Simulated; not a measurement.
Task: Successive ionisation energies (eV) of one element, from differences of total energies of ions in their ground configurations, starting at charge 66: 7431.9, 7868.1, 8009.8, 8151.9, 8294.2, 8436.6, 8578.6, 8865.8, 8991.1, 20907, 21286, 21666, 22047, 22428, 22807, 23335, 23626, 96889, 98075. Calculated with a radial shooting solver on a logarithmic mesh with Libxc functionals: non-relativistic Kohn-Sham, LDA (Slater exchange, Perdew-Wang correlation), spin-unpolarised, spherical densities, point nucleus; relativity is left out, which matters for an element this heavy. Which element is it?

Result: Astatine (Z = 85). The first species listed is At66+ in [Ar] 3d1, the last At84+ in 1s1.

Time and hardware: 19 timed runs behind this took 0.02 to 0.06 s of wall time each (median 0.04 s), on one thread (processor not recorded).
